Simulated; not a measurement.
Input (B3LYP-D3(BJ)/def2-TZVP):

Input:
```yaml
crystal:
  periodic: [false, false, false]
  atoms:
    - {symbol: C, position_ang: [-3.10529640, -0.14734252, -0.27463023]}
    - {symbol: C, position_ang: [-1.76066383, -0.41670278, 0.38788461]}
    - {symbol: C, position_ang: [-0.63316249, 0.36942540, -0.28971294]}
    - {symbol: C, position_ang: [0.67877544, 0.15916860, 0.35793489]}
    - {symbol: C, position_ang: [1.91564573, 0.22006515, -0.35346866]}
    - {symbol: C, position_ang: [3.11564759, -0.40005769, 0.32294589]}
    - {symbol: Cl, position_ang: [2.35980723, 2.10822545, -0.54121886]}
    - {symbol: H, position_ang: [-3.07984220, -0.43549543, -1.32330374]}
    - {symbol: H, position_ang: [-3.35537160, 0.90978772, -0.21639470]}
    - {symbol: H, position_ang: [-3.89282852, -0.71360457, 0.21682648]}
    - {symbol: H, position_ang: [-1.53374273, -1.48347205, 0.33501681]}
    - {symbol: H, position_ang: [-1.81007169, -0.13819130, 1.44224262]}
    - {symbol: H, position_ang: [-0.89189882, 1.43760498, -0.24274350]}
    - {symbol: H, position_ang: [-0.57549253, 0.10712352, -1.34937906]}
    - {symbol: H, position_ang: [0.70760530, 0.13967190, 1.43663473]}
    - {symbol: H, position_ang: [1.83371871, -0.05298843, -1.40487471]}
    - {symbol: H, position_ang: [4.02437614, -0.18422736, -0.23225892]}
    - {symbol: H, position_ang: [3.22394326, -0.01853303, 1.33503582]}
    - {symbol: H, position_ang: [2.98146157, -1.48005042, 0.36734245]}
basis:
  gaussian:
    orbitals: def2-TZVP
hamiltonian:
  xc: b3lyp
  dispersion: d3bj
magnetization: {spin_polarized: true, initial_magnetization: 1}
relax: {f_tol: 0.002, max_steps: 150}
```

Output:

```
Functional definition: B3LYP
integrals: 0.30 GiB planned
1871 factors; their error is unknown
0.36 GiB of the device are held for the grids
2.00 GiB of device memory are held for the factors and their scratch space
mean field: 2.38 GiB planned
mean field evaluation 1: about -18923.8752 eV, gradient 6.2e1 eV
mean field evaluation 2: about -18905.6339 eV, gradient 8.4e1 eV
mean field evaluation 4: about -18942.7779 eV, gradient 6.9e0 eV
mean field evaluation 8: about -18943.0142 eV, gradient 2.3e-1 eV
mean field evaluation 16: about -18942.9981 eV, gradient 1.1e-3 eV
mean field -18942.99807528 eV, -696.1423392414 hartree, gradient 5.1e-5 eV, S^2 0.756166; 0 other end points of the search recorded, 0 dependent functions left out
the calculation of the forces begins
reference -18942.99843284 eV, -696.1423523815 hartree; 33, 32 occupied and 262, 263 virtual orbitals, 1871 factors
relax step   1: F+E_penalty+E_count = -18943.74055501 eV  Δ(F+E_penalty+E_count) = +0.000e0 eV  max|allowed force component| = 6.451e-1 eV/Å  Δτ_max = 0.0000 Å  (34 SCF iters, accepted)
these checks for a lower state are left out or cut short: starts, cluster_reference, orbital_swaps, neighbouring_geometries, increment
integrals: 0.30 GiB planned
1871 factors; their error is unknown
0.36 GiB of the device are held for the grids
2.00 GiB of device memory are held for the factors and their scratch space
mean field: 2.37 GiB planned
mean field -18943.02028568 eV, -696.1431554585 hartree, gradient 1.5e-5 eV, S^2 0.756071; 0 other end points of the search recorded, 0 dependent functions left out
the calculation of the forces begins
reference -18943.02064530 eV, -696.1431686742 hartree; 33, 32 occupied and 262, 263 virtual orbitals, 1871 factors
relax step   2: F+E_penalty+E_count = -18943.75808186 eV  Δ(F+E_penalty+E_count) = -1.753e-2 eV  max|allowed force component| = 2.762e-1 eV/Å  Δτ_max = 0.0353 Å  (36 SCF iters, accepted)
these checks for a lower state are left out or cut short: starts, cluster_reference, orbital_swaps, neighbouring_geometries, increment
integrals: 0.30 GiB planned
1871 factors; their error is unknown
0.36 GiB of the device are held for the grids
2.00 GiB of device memory are held for the factors and their scratch space
mean field: 2.37 GiB planned
mean field evaluation 32: about -18943.0239 eV, gradient 5.9e-4 eV
mean field -18943.02392779 eV, -696.1432893035 hartree, gradient 1.7e-5 eV, S^2 0.755978; 0 other end points of the search recorded, 0 dependent functions left out
the calculation of the forces begins
reference -18943.02428764 eV, -696.1433025276 hartree; 33, 32 occupied and 262, 263 virtual orbitals, 1871 factors
relax step   3: F+E_penalty+E_count = -18943.76138615 eV  Δ(F+E_penalty+E_count) = -3.304e-3 eV  max|allowed force component| = 1.375e-1 eV/Å  Δτ_max = 0.0133 Å  (36 SCF iters, accepted)
these checks for a lower state are left out or cut short: starts, cluster_reference, orbital_swaps, neighbouring_geometries, increment
integrals: 0.30 GiB planned
1871 factors; their error is unknown
0.36 GiB of the device are held for the grids
2.00 GiB of device memory are held for the factors and their scratch space
mean field: 2.37 GiB planned
mean field -18943.02498444 eV, -696.1433281347 hartree, gradient 1.7e-5 eV, S^2 0.755817; 0 other end points of the search recorded, 0 dependent functions left out
the calculation of the forces begins
reference -18943.02534430 eV, -696.1433413593 hartree; 33, 32 occupied and 262, 263 virtual orbitals, 1871 factors
relax step   4: F+E_penalty+E_count = -18943.76295793 eV  Δ(F+E_penalty+E_count) = -1.572e-3 eV  max|allowed force component| = 1.371e-1 eV/Å  Δτ_max = 0.0143 Å  (36 SCF iters, accepted)
these checks for a lower state are left out or cut short: starts, cluster_reference, orbital_swaps, neighbouring_geometries, increment
integrals: 0.30 GiB planned
1871 factors; their error is unknown
[...]
relax step   6: F+E_penalty+E_count = -18943.76480516 eV  Δ(F+E_penalty+E_count) = -3.970e-4 eV  max|allowed force component| = 2.262e-2 eV/Å  Δτ_max = 0.0262 Å  (35 SCF iters, accepted)
these checks for a lower state are left out or cut short: starts, cluster_reference, orbital_swaps, neighbouring_geometries, increment
integrals: 0.30 GiB planned
1871 factors; their error is unknown
0.35 GiB of the device are held for the grids
2.00 GiB of device memory are held for the factors and their scratch space
mean field: 2.37 GiB planned
mean field -18943.02588839 eV, -696.1433613541 hartree, gradient 2.2e-5 eV, S^2 0.755417; 0 other end points of the search recorded, 0 dependent functions left out
the calculation of the forces begins
reference -18943.02624726 eV, -696.1433745425 hartree; 33, 32 occupied and 262, 263 virtual orbitals, 1871 factors
relax step   7: F+E_penalty+E_count = -18943.76516122 eV  Δ(F+E_penalty+E_count) = -3.561e-4 eV  max|allowed force component| = 2.240e-2 eV/Å  Δτ_max = 0.0332 Å  (34 SCF iters, accepted)
these checks for a lower state are left out or cut short: starts, cluster_reference, orbital_swaps, neighbouring_geometries, increment
integrals: 0.30 GiB planned
1871 factors; their error is unknown
0.35 GiB of the device are held for the grids
2.00 GiB of device memory are held for the factors and their scratch space
mean field: 2.37 GiB planned
mean field evaluation 64: about -18943.0283 eV, gradient 1.3e0 eV
mean field -18943.02588999 eV, -696.1433614131 hartree, gradient 2.3e-5 eV, S^2 0.755395; 0 other end points of the search recorded, 0 dependent functions left out
the calculation of the forces begins
reference -18943.02624824 eV, -696.1433745785 hartree; 33, 32 occupied and 262, 263 virtual orbitals, 1871 factors
relax step   8: F+E_penalty+E_count = -18943.76536040 eV  Δ(F+E_penalty+E_count) = -1.992e-4 eV  max|allowed force component| = 3.061e-2 eV/Å  Δτ_max = 0.0323 Å  (34 SCF iters, accepted)
these checks for a lower state are left out or cut short: starts, cluster_reference, orbital_swaps, neighbouring_geometries, increment
integrals: 0.30 GiB planned
1871 factors; their error is unknown
0.35 GiB of the device are held for the grids
2.00 GiB of device memory are held for the factors and their scratch space
mean field: 2.37 GiB planned
mean field -18943.02594612 eV, -696.1433634757 hartree, gradient 2.2e-5 eV, S^2 0.755397; 0 other end points of the search recorded, 0 dependent functions left out
the calculation of the forces begins
reference -18943.02630393 eV, -696.1433766252 hartree; 33, 32 occupied and 262, 263 virtual orbitals, 1871 factors
relax step   9: F+E_penalty+E_count = -18943.76548588 eV  Δ(F+E_penalty+E_count) = -1.255e-4 eV  max|allowed force component| = 2.504e-2 eV/Å  Δτ_max = 0.0303 Å  (35 SCF iters, accepted)
these checks for a lower state are left out or cut short: starts, cluster_reference, orbital_swaps, neighbouring_geometries, increment
integrals: 0.30 GiB planned
1871 factors; their error is unknown
0.35 GiB of the device are held for the grids
2.00 GiB of device memory are held for the factors and their scratch space
mean field: 2.37 GiB planned
mean field -18943.02591862 eV, -696.1433624651 hartree, gradient 2.0e-5 eV, S^2 0.755409; 0 other end points of the search recorded, 0 dependent functions left out
the calculation of the forces begins
reference -18943.02627624 eV, -696.1433756074 hartree; 33, 32 occupied and 262, 263 virtual orbitals, 1871 factors
relax step  10: F+E_penalty+E_count = -18943.76554505 eV  Δ(F+E_penalty+E_count) = -5.917e-5 eV  max|allowed force component| = 7.969e-3 eV/Å  Δτ_max = 0.0117 Å  (35 SCF iters, accepted)
these checks for a lower state are left out or cut short: starts, cluster_reference, orbital_swaps, neighbouring_geometries, increment
integrals: 0.30 GiB planned
1871 factors; their error is unknown
0.35 GiB of the device are held for the grids
2.00 GiB of device memory are held for the factors and their scratch space
mean field: 2.37 GiB planned
mean field -18943.02593864 eV, -696.1433632010 hartree, gradient 1.9e-5 eV, S^2 0.755412; 0 other end points of the search recorded, 0 dependent functions left out
the calculation of the forces begins
reference -18943.02629619 eV, -696.1433763405 hartree; 33, 32 occupied and 262, 263 virtual orbitals, 1871 factors
relax step  11: F+E_penalty+E_count = -18943.76557514 eV  Δ(F+E_penalty+E_count) = -3.009e-5 eV  max|allowed force component| = 4.295e-3 eV/Å  Δτ_max = 0.0064 Å  (36 SCF iters, accepted)
these checks for a lower state are left out or cut short: starts, cluster_reference, orbital_swaps, neighbouring_geometries, increment
integrals: 0.30 GiB planned
1871 factors; their error is unknown
0.35 GiB of the device are held for the grids
2.00 GiB of device memory are held for the factors and their scratch space
mean field: 2.37 GiB planned
mean field evaluation 96: about -18943.0260 eV, gradient 6.8e-3 eV
mean field -18943.02596576 eV, -696.1433641975 hartree, gradient 1.9e-5 eV, S^2 0.755411; 0 other end points of the search recorded, 0 dependent functions left out
the calculation of the forces begins
reference -18943.02632324 eV, -696.1433773348 hartree; 33, 32 occupied and 262, 263 virtual orbitals, 1871 factors
relax step  12: F+E_penalty+E_count = -18943.76558608 eV  Δ(F+E_penalty+E_count) = -1.094e-5 eV  max|allowed force component| = 2.058e-3 eV/Å  Δτ_max = 0.0067 Å  (36 SCF iters, accepted)
these checks for a lower state are left out or cut short: starts, cluster_reference, orbital_swaps, neighbouring_geometries, increment
integrals: 0.30 GiB planned
1871 factors; their error is unknown
0.35 GiB of the device are held for the grids
2.00 GiB of device memory are held for the factors and their scratch space
mean field: 2.37 GiB planned
mean field -18943.02598929 eV, -696.1433650622 hartree, gradient 1.9e-5 eV, S^2 0.755410; 0 other end points of the search recorded, 0 dependent functions left out
the calculation of the forces begins
reference -18943.02634673 eV, -696.1433781978 hartree; 33, 32 occupied and 262, 263 virtual orbitals, 1871 factors
relax step  13: F+E_penalty+E_count = -18943.76559035 eV  Δ(F+E_penalty+E_count) = -4.266e-6 eV  max|allowed force component| = 2.066e-3 eV/Å  Δτ_max = 0.0063 Å  (36 SCF iters, accepted)
these checks for a lower state are left out or cut short: starts, cluster_reference, orbital_swaps, neighbouring_geometries, increment
integrals: 0.30 GiB planned
1871 factors; their error is unknown
0.35 GiB of the device are held for the grids
2.00 GiB of device memory are held for the factors and their scratch space
mean field: 2.37 GiB planned
mean field -18943.02600070 eV, -696.1433654814 hartree, gradient 1.9e-5 eV, S^2 0.755408; 0 other end points of the search recorded, 0 dependent functions left out
the calculation of the forces begins
reference -18943.02635812 eV, -696.1433786164 hartree; 33, 32 occupied and 262, 263 virtual orbitals, 1871 factors
relax step  14: F+E_penalty+E_count = -18943.76559145 eV  Δ(F+E_penalty+E_count) = -1.096e-6 eV  max|allowed force component| = 1.110e-3 eV/Å  Δτ_max = 0.0028 Å  (36 SCF iters, accepted)
integrals: 0.30 GiB planned
1871 factors; their error is unknown
0.35 GiB of the device are held for the grids
2.00 GiB of device memory are held for the factors and their scratch space
mean field: 2.37 GiB planned
mean field evaluation 128: about -18943.0426 eV, gradient 6.9e-2 eV
mean field -18943.02600070 eV, -696.1433654814 hartree, gradient 1.9e-5 eV, S^2 0.755408; 1 other end points of the search recorded, 0 dependent functions left out
the calculation of the forces begins
reference -18943.02635812 eV, -696.1433786164 hartree; 33, 32 occupied and 262, 263 virtual orbitals, 1871 factors
Total energy: -18943.76594887 eV, -696.1705580752 hartree
Atom 0 at    -3.136842    -0.113613    -0.272562 Å, force     0.000716    -0.000044    -0.000036 eV/Å
Atom 1 at    -1.797105    -0.398285     0.398236 Å, force    -0.000822     0.000045    -0.000039 eV/Å
Atom 2 at    -0.626286     0.292886    -0.303790 Å, force     0.000391    -0.000350     0.000281 eV/Å
Atom 3 at     0.686169     0.065820     0.349614 Å, force     0.000486     0.000960    -0.000145 eV/Å
Atom 4 at     1.950119     0.260996    -0.342961 Å, force     0.000521     0.001045    -0.000150 eV/Å
Atom 5 at     3.162728    -0.365028     0.309300 Å, force    -0.000255     0.000259    -0.000171 eV/Å
Atom 6 at     2.272650     2.147320    -0.443693 Å, force    -0.000502    -0.001110     0.000118 eV/Å
Atom 7 at    -3.138620    -0.457728    -1.309590 Å, force    -0.000019    -0.000022    -0.000152 eV/Å
Atom 8 at    -3.352574     0.957363    -0.279989 Å, force    -0.000204     0.000235    -0.000073 eV/Å
Atom 9 at    -3.955490    -0.615568     0.245621 Å, force    -0.000194    -0.000046     0.000200 eV/Å
Atom 10 at    -1.615868    -1.476693     0.421925 Å, force     0.000212    -0.000281     0.000019 eV/Å
Atom 11 at    -1.829938    -0.069537     1.441479 Å, force     0.000078    -0.000033     0.000225 eV/Å
Atom 12 at    -0.823172     1.376317    -0.339968 Å, force     0.000077     0.000239    -0.000010 eV/Å
Atom 13 at    -0.578321    -0.022082    -1.352857 Å, force    -0.000177    -0.000009    -0.000404 eV/Å
Atom 14 at     0.717981    -0.026426     1.430815 Å, force    -0.000359    -0.000269     0.000200 eV/Å
Atom 15 at     1.879916     0.012377    -1.399773 Å, force    -0.000100    -0.000148     0.000015 eV/Å
Atom 16 at     4.073717    -0.106186    -0.227575 Å, force     0.000076    -0.000027    -0.000104 eV/Å
Atom 17 at     3.261094    -0.029105     1.341775 Å, force    -0.000030     0.000002     0.000156 eV/Å
Atom 18 at     3.052454    -1.452421     0.307873 Å, force     0.000106    -0.000448     0.000071 eV/Å
Dipole moment:    -0.196163    -0.478561     0.061755 e Å
```
